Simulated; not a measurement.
All-electron atom: Np22+ in [Xe] 4f14 5d2 7d1 (not the ground configuration). All-electron calculation, Dirac Kohn-Sham, BLYP, spin-unpolarised, spherical densities, point nucleus; open shells fill j = l - 1/2 first. Program: a radial shooting solver on a logarithmic mesh with Libxc functionals.

Normalised radial functions P(r) = r R(r) (large component), r in bohr:

r	4f5/2	4f7/2	5s1/2
0.0008425	0.0000	0.0000	0.1466
0.000973	0.0000	0.0000	0.1604
0.001133	0.0000	0.0000	0.1759
0.001308	0.0000	0.0000	0.1914
0.001523	0.0000	0.0000	0.2085
0.001759	0.0000	0.0000	0.2250
0.002048	0.0000	0.0000	0.2427
0.002365	0.0000	0.0000	0.2591
0.002753	0.0000	0.0000	0.2755
0.003179	0.0000	0.0000	0.2894
0.003701	0.0000	0.0000	0.3015
0.004274	0.0000	0.0000	0.3093
0.004976	0.0000	0.0000	0.3122
0.005747	0.0001	0.0000	0.3085
0.00669	0.0001	0.0001	0.2957
0.007726	0.0002	0.0001	0.2734
0.008995	0.0003	0.0002	0.2372
0.01039	0.0006	0.0004	0.1894
0.01209	0.0009	0.0007	0.1236
0.01408	0.0016	0.0012	0.0421
0.01626	0.0026	0.0021	-0.0479
0.01893	0.0044	0.0036	-0.1523
0.02186	0.0071	0.0059	-0.2536
0.02545	0.0117	0.0100	-0.3525
0.02939	0.0187	0.0163	-0.4259
0.03421	0.0304	0.0269	-0.4658
0.03951	0.0475	0.0426	-0.4529
0.046	0.0750	0.0681	-0.3725
0.05312	0.1137	0.1044	-0.2286
0.06185	0.1729	0.1605	-0.0141
0.07142	0.2520	0.2359	0.2229
0.08315	0.3657	0.3452	0.4618
0.09603	0.5065	0.4817	0.6202
0.1118	0.6919	0.6628	0.6528
0.1291	0.8990	0.8667	0.5166
0.1503	1.1395	1.1056	0.1980
0.1736	1.3690	1.3361	-0.2118
0.2021	1.5843	1.5556	-0.6380
0.2334	1.7324	1.7106	-0.8973
0.2717	1.7991	1.7871	-0.8927
0.3163	1.7540	1.7530	-0.5565
0.3653	1.6081	1.6168	0.0044
0.4252	1.3652	1.3818	0.6868
0.4911	1.0845	1.1051	1.2301
0.5717	0.7785	0.7994	1.5346
0.6603	0.5170	0.5351	1.5166
0.7686	0.2988	0.3120	1.2378
0.8877	0.1563	0.1648	0.8596
1.033	0.0674	0.0719	0.4850
1.193	0.0255	0.0275	0.2329
1.389	0.0074	0.0081	0.0862
1.605	0.0018	0.0020	0.0267
1.868	0.0003	0.0003	0.0057
2.157	0.0000	0.0000	0.0010
2.511	0.0000	0.0000	0.0001
2.9	0.0000	0.0000	0.0000
3.377	0.0000	0.0000	0.0000
3.9	0.0000	0.0000	0.0000
4.54	0.0000	0.0000	0.0000
5.243	0.0000	0.0000	0.0000
6.104	0.0000	0.0000	0.0000

4f5/2: eigenvalue -911.31 eV, 0 radial nodes, <r> = 0.339 bohr, 90 % of the charge inside 0.522 bohr. 4f7/2: eigenvalue -899.09 eV, 0 radial nodes, <r> = 0.344 bohr, 90 % of the charge inside 0.529 bohr. 5s1/2: eigenvalue -804.30 eV, 4 radial nodes at r = 0.0151, 0.0624, 0.162, 0.365 bohr, <r> = 0.626 bohr, 90 % of the charge inside 0.876 bohr.

Run time: the calculation behind this needed 0.24 s (wall time) on one thread (processor not recorded).
